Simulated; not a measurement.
H5MgNOSi, SMILES `[NH2][Mg][O][SiH3]`. The species carries charge 0 and has multiplicity 1.

```xyz
9

N     2.5367    0.3298    1.5919
Mg    0.9561    0.1275    0.6008
O    -0.5550   -0.0667   -0.3469
Si   -1.9092   -0.2483   -1.1981
H     3.4494    0.5502    1.2235
H     2.6313    0.2383    2.5918
H    -2.8485   -1.2016   -0.5354
H    -2.6319    1.0483   -1.3614
H    -1.6289   -0.7774   -2.5662
```

What are the harmonic wavenumbers in cm⁻¹ at PBE0-D4/def2-TZVP (finite differences of forces, unscaled)? (Best estimate.)

The program gave: 12i, 55, 56, 150, 160, 282, 414, 541, 734, 735, 764, 958, 958, 1000, 1107, 1558, 2176, 2176, 2191, 3590, 3670.

Wall-clock times of runs on this molecule (9 atoms): PBE0-D4/def2-TZVP relaxation, 22 s; PBE0-D4/def2-TZVP vibrational analysis, 2.3 min. They ran on 2 threads (processor not recorded). The program was a development build.
